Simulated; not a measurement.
Task: The moscovium ion Mc39+ is in [Xe] 4f14 5d(3/2: 4, 5/2: 4). Method: Dirac Kohn-Sham, relativistic LDA (MacDonald-Vosko exchange, VWN5 correlation), spin-unpolarised, spherical densities, finite nucleus; Fermi nuclear charge, rms radius of each element as measured or else 0.836 A^(1/3) + 0.57 fm; computed with a radial shooting solver on a logarithmic mesh with Libxc functionals. Sub-shells are occupied by j as written (lower j first in brackets). One electron is removed from 5d5/2, 5p1/2, 5p3/2, 5d3/2 in turn, with full relaxation. Which removal costs least, and what does each cost?

Result: 5d5/2 1452.9 eV; 5d3/2 1499.6 eV; 5p3/2 1673.5 eV; 5p1/2 1968.0 eV. The 5d5/2 electron leaves first.

Cost: 5 timed runs behind this took 0.13 s of wall time each, on one thread (processor not recorded).
